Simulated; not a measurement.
Born–Oppenheimer molecular dynamics of BF3H2S (7 atoms, charge 0, multiplicity 1). It starts at the highest image of a converged band, a first-order saddle point between two minima.

Level of theory: RKS r2SCAN/cc-pVDZ.

```
ensemble                      : NVE (velocity Verlet)
time step                     : 0.5 fs
steps asked                   : 200
starting velocities drawn for : 300 K
seed                          : 9973
```

First frame:

```xyz
7
Properties=species:S:1:pos:R:3
B 0.080 -0.330 -0.059
F -0.172 0.005 1.522
F 1.215 0.292 -0.412
F -1.065 -0.058 -0.709
S 0.350 -2.254 0.381
H -0.963 -2.563 0.233
H 0.026 -1.121 1.582
```

What does the run give?

All steps were run.

```
steps done                                               : 200
time covered                                             : 100 fs
mean temperature over the second half                    : 1602 K
spread of the potential energy over the second half      : 9.2 meV per atom
mean potential energy of the second half above the start : -120.2 meV per atom
```

The conserved energy stayed within 0.13 meV per atom of its start (net change 0.0067 meV per atom), so the integration is sound. The kinetic energy rose, since the run started high on the potential surface and went downhill. It ends in pieces (BF3 + H2S), so much of that is their flight and rotation, not heat. A run of 0.1 ps of so small a system gives no equilibrium averages. The orbitals stay closed-shell, which can raise the energy where a bond breaks towards radicals; this wasn't checked here.

What happens to the structure?

Between its relaxed ends the band would form B1–S5, F2–H7 and break B1–F2, S5–H7. These pairs go: B1–S5 1.99 → 3.79 Å, F2–H7 1.14 → 5.56 Å, B1–F2 1.64 → 1.31 Å, S5–H7 1.68 → 1.35 Å. In the last frame they stand as before the step (other bonds may differ from the relaxed reactants and products). It ends as BF3 + H2S. Pairs count as bonded within 1.25 times the sum of covalent radii (0.12 Å more for H–H). This is one draw of velocities; another would differ in detail.

How do temperature and energy run in time?


```json
{"time (fs)": "0.0", "T (K)": "300", "potential energy less start (eV)": "0.000", "conserved less start (meV/atom)": "0.00"}
{"time (fs)": "8.0", "T (K)": "160", "potential energy less start (eV)": "0.091", "conserved less start (meV/atom)": "0.09"}
{"time (fs)": "16.0", "T (K)": "221", "potential energy less start (eV)": "0.052", "conserved less start (meV/atom)": "0.11"}
{"time (fs)": "24.0", "T (K)": "956", "potential energy less start (eV)": "-0.424", "conserved less start (meV/atom)": "0.01"}
{"time (fs)": "32.0", "T (K)": "1234", "potential energy less start (eV)": "-0.603", "conserved less start (meV/atom)": "0.06"}
{"time (fs)": "40.0", "T (K)": "1445", "potential energy less start (eV)": "-0.739", "conserved less start (meV/atom)": "0.07"}
{"time (fs)": "48.0", "T (K)": "1617", "potential energy less start (eV)": "-0.851", "conserved less start (meV/atom)": "0.01"}
{"time (fs)": "56.0", "T (K)": "1426", "potential energy less start (eV)": "-0.727", "conserved less start (meV/atom)": "0.06"}
{"time (fs)": "64.0", "T (K)": "1671", "potential energy less start (eV)": "-0.886", "conserved less start (meV/atom)": "0.05"}
{"time (fs)": "72.0", "T (K)": "1677", "potential energy less start (eV)": "-0.890", "conserved less start (meV/atom)": "0.05"}
{"time (fs)": "80.0", "T (K)": "1577", "potential energy less start (eV)": "-0.825", "conserved less start (meV/atom)": "0.04"}
{"time (fs)": "88.0", "T (K)": "1618", "potential energy less start (eV)": "-0.851", "conserved less start (meV/atom)": "0.04"}
{"time (fs)": "96.0", "T (K)": "1562", "potential energy less start (eV)": "-0.815", "conserved less start (meV/atom)": "0.06"}
```

Time of the run: 10 min on 2 threads of Intel(R) Xeon(R) Platinum 8259CL CPU @ 2.50GHz (Skylake/Cascade Lake), on a shared host, peak memory 0.18 GiB.
